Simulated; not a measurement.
## Nudged elastic band run: Si16C

The input (input.yaml):

```yaml
crystal:
  lattice:
    - [0.0, 5.43, 5.43]
    - [5.43, 0.0, 5.43]
    - [5.43, 5.43, 0.0]
  atoms:
    - { symbol: Si, position: [0.01734886, -0.02762249, -0.00716065] }
    - { symbol: Si, position: [0.13422389, 0.10875678, 0.11316866] }
    - { symbol: Si, position: [0.00731709, 0.0015781, 0.48606161] }
    - { symbol: Si, position: [0.13179684, 0.11759912, 0.61896595] }
    - { symbol: Si, position: [-0.00426653, 0.47700097, -0.01797168] }
    - { symbol: Si, position: [0.14925149, 0.59758993, 0.10458871] }
    - { symbol: Si, position: [0.0143902, 0.49214809, 0.47940427] }
    - { symbol: Si, position: [0.1161264, 0.6285244, 0.61512913] }
    - { symbol: Si, position: [0.5020904, 0.00249418, -0.0071717] }
    - { symbol: Si, position: [0.6437249, 0.10838915, 0.11310391] }
    - { symbol: Si, position: [0.50517477, 0.00150093, 0.48597677] }
    - { symbol: Si, position: [0.63465541, 0.11286687, 0.61780025] }
    - { symbol: Si, position: [0.54559259, 0.47673976, -0.01829602] }
    - { symbol: Si, position: [0.56725954, 0.65554342, 0.2113242] }
    - { symbol: Si, position: [0.47595753, 0.47935624, 0.56877448] }
    - { symbol: Si, position: [0.64053357, 0.62850755, 0.61484169] }
    - { symbol: C, position: [0.72848266, 0.4659922, 0.07714332] }
magnetization:
  spin_polarized: true
basis:
  ecutwfc: 420.0
kpoints:
  mp_grid: { grid: [2, 2, 2] }
hamiltonian:
  xc: pbe
  dispersion: d3bj
  pseudopotentials: { kind: paw, paw: { folder: soft_1 } }
scf:
  occupations: { method: gaussian, width: 0.02 }
  lower_state_search: "off"
neb:
  images: 5
  f_tol: 0.05
  initial_path: idpp
  max_iterations: 37
  final_atoms:
    - { symbol: Si, position: [-0.00940407, 0.00603011, 0.01754833] }
    - { symbol: Si, position: [0.14842856, 0.13173749, 0.10832402] }
    - { symbol: Si, position: [0.05644742, -0.02551994, 0.48170285] }
    - { symbol: Si, position: [0.08395232, 0.13771467, 0.64839889] }
    - { symbol: Si, position: [-0.00672433, 0.50582372, -0.00255383] }
    - { symbol: Si, position: [0.11549899, 0.6330071, 0.12272325] }
    - { symbol: Si, position: [-0.02355253, 0.51141627, 0.49731919] }
    - { symbol: Si, position: [0.12573555, 0.60852206, 0.62470698] }
    - { symbol: Si, position: [0.52458684, 0.03251951, -0.01244486] }
    - { symbol: Si, position: [0.62501625, 0.17323602, 0.15651692] }
    - { symbol: Si, position: [0.44607857, 0.011184, 0.51039107] }
    - { symbol: Si, position: [0.69420069, 0.06667784, 0.62853349] }
    - { symbol: Si, position: [0.48785868, 0.5341125, -0.02672593] }
    - { symbol: Si, position: [0.62027705, 0.66186478, 0.089928] }
    - { symbol: Si, position: [0.48965043, 0.47704977, 0.4571766] }
    - { symbol: Si, position: [0.60246344, 0.62815247, 0.60145739] }
    - { symbol: C, position: [0.57371752, 0.21638273, 0.41822598] }
  order_check: true
```

Command:

```bash
$ dft run input.yaml --threads 2 --pin off --max-ram 5120MiB --backend cpu --events-out ev --progress --plain --runs-dir out
```

Output, in part (warnings, iteration lines):

```
NEB end point (image 0): max|allowed force component| = 2.807e-2 eV/Å (the criterion of neb.relax_end_points is 1.000e-2)
WARN: dispersion: an atom stands within reach of a switch of its C6 between two reference coordination numbers of its element: through that C6 alone, e_disp changes by 0.025 eV or more while the distances to its neighbours run over a stretch of 0.05 Å that contains this geometry (sites counted from …
NEB iter   1: max|band force component| = 2.981e0 eV/Å  barrier→ = 2.8127 eV  barrier← = 2.6399 eV  Δτ_max = 0.1798 Å  (67 SCF iters)
NEB iter   2: max|band force component| = 1.295e0 eV/Å  barrier→ = 1.6286 eV  barrier← = 1.4558 eV  Δτ_max = 0.2000 Å  (39 SCF iters)
NEB iter   3: max|band force component| = 1.580e0 eV/Å  barrier→ = 1.3635 eV  barrier← = 1.1906 eV  Δτ_max = 0.0994 Å  (44 SCF iters)
NEB iter   4: max|band force component| = 6.415e-1 eV/Å  barrier→ = 1.3003 eV  barrier← = 1.1275 eV  Δτ_max = 0.2000 Å  (40 SCF iters)
NEB iter   5: max|band force component| = 1.218e0 eV/Å  barrier→ = 1.1224 eV  barrier← = 0.9495 eV  Δτ_max = 0.1013 Å  (39 SCF iters)
NEB iter   6: max|band force component| = 9.246e-1 eV/Å  barrier→ = 0.8555 eV  barrier← = 0.6827 eV  Δτ_max = 0.2000 Å  (37 SCF iters)
NEB iter   7: max|band force component| = 1.137e0 eV/Å  barrier→ = 0.5685 eV  barrier← = 0.3956 eV  Δτ_max = 0.1025 Å  (40 SCF iters)
NEB iter   8: max|band force component| = 7.349e-1 eV/Å  barrier→ = 0.5988 eV  barrier← = 0.4259 eV  Δτ_max = 0.1982 Å  (35 SCF iters)
[... lines left out ...]
NEB iter  37: max|band force component| = 1.679e0 eV/Å  barrier→ = 1.9999 eV  barrier← = 1.8270 eV  CI = image 5  Δτ_max = 0.2000 Å  (34 SCF iters)
Error: NEB band did not converge after 37 iterations: max|band force component| = 1.68e0 eV/Å (threshold 5.0e-2); raise `neb.max_iterations` in a new run, which can start from the last band evaluated (`neb.initial_path`, with `crystal.atoms` and `neb.final_atoms` set to its first and last images), …
```

The run ended unconverged. The band didn't meet its force threshold, so its energies are provisional: the largest band force was still 1.68 eV/Å, and over the last iterations the top moved between 1.46 and 2.00 eV. Neighbouring images lie up to 3.1 Å apart, so the band is torn or far too coarse. Limits of this set-up: coarse k mesh, a small cell, in which the defect meets its images, a typed lattice constant that wasn't relaxed here.

Final band (atoms are numbered from 1 in the order of the input):

```json
{"image": "0", "path coordinate (Å)": "0.00", "energy (eV)": "0.00", "Si5–C17 (Å)": "1.83", "Si13–C17 (Å)": "1.84", "Si14–C17 (Å)": "1.77"}
{"image": "1", "path coordinate (Å)": "2.02", "energy (eV)": "0.20", "Si5–C17 (Å)": "2.78", "Si13–C17 (Å)": "1.80", "Si14–C17 (Å)": "1.88"}
{"image": "2", "path coordinate (Å)": "4.05", "energy (eV)": "0.03", "Si5–C17 (Å)": "3.44", "Si13–C17 (Å)": "1.77", "Si14–C17 (Å)": "1.85"}
{"image": "3", "path coordinate (Å)": "6.10", "energy (eV)": "0.35", "Si5–C17 (Å)": "3.43", "Si13–C17 (Å)": "1.92", "Si14–C17 (Å)": "1.90"}
{"image": "4", "path coordinate (Å)": "8.15", "energy (eV)": "0.19", "Si5–C17 (Å)": "3.35", "Si13–C17 (Å)": "3.38", "Si14–C17 (Å)": "1.85"}
{"image": "5", "path coordinate (Å)": "10.21", "energy (eV)": "2.00", "Si5–C17 (Å)": "4.05", "Si13–C17 (Å)": "4.04", "Si14–C17 (Å)": "2.97"}
{"image": "6", "path coordinate (Å)": "13.33", "energy (eV)": "0.17", "Si5–C17 (Å)": "3.92", "Si13–C17 (Å)": "3.22", "Si14–C17 (Å)": "3.14"}
```

Time of the run: 13 min on 2 threads of Arm Neoverse V2, on a shared host, peak memory 1.3 GiB.
